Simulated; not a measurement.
Species: Ru IV. Configuration: [Kr] 4d5. All-electron calculation, Dirac Kohn-Sham, PBE, spin-unpolarised, spherical densities, point nucleus; open shells are shared between the two j in proportion to 2j + 1. Program: a radial shooting solver on a logarithmic mesh with Libxc functionals.

Normalised radial functions P(r) = r R(r) (large component), r in bohr:

```
   r/bohr * 3d5/2 (the largest magnitude, 1.63, reaches the edge; | marks zero)
 0.001308 *
 0.001487 *
 0.001703 *
 0.001936 *
 0.002218 *
 0.002541 *
 0.002888 *
 0.003309 *
 0.003791 *
 0.004309 *
 0.004936 *
  0.00561 *
 0.006428 *
 0.007364 *
  0.00837 *
 0.009589 *
  0.01099 *
  0.01249 *
  0.01431 *
  0.01626 *
  0.01863 *
  0.02134 |*
  0.02426 |*
  0.02779 |*
  0.03158 |*
  0.03618 | *
  0.04146 |  *
  0.04712 |   *
  0.05398 |    *
  0.06185 |      *
  0.07029 |        *
  0.08053 |           *
  0.09153 |               *
   0.1049 |                   *
   0.1201 |                        *
   0.1365 |                             *
   0.1564 |                                   *
   0.1792 |                                         *
   0.2037 |                                              *
   0.2334 |                                                  *
   0.2652 |                                                     *
   0.3039 |                                                      *
   0.3482 |                                                     *
   0.3957 |                                                 *
   0.4533 |                                            *
   0.5152 |                                      *
   0.5903 |                              *
   0.6763 |                      *
   0.7686 |                *
   0.8806 |          *
    1.009 |     *
    1.147 |   *
    1.314 | *
    1.493 |*
    1.711 *
     1.96 *
    2.228 *
    2.552 *
    2.924 *
    3.323 *
    3.807 *
    4.327 *
    4.957 *
```

3d5/2: eigenvalue -306.73 eV, 0 radial nodes, <r> = 0.385 bohr, 90 % of the charge inside 0.613 bohr.

Run time: the calculation behind this took 0.16 s of wall time on one thread (processor not recorded).
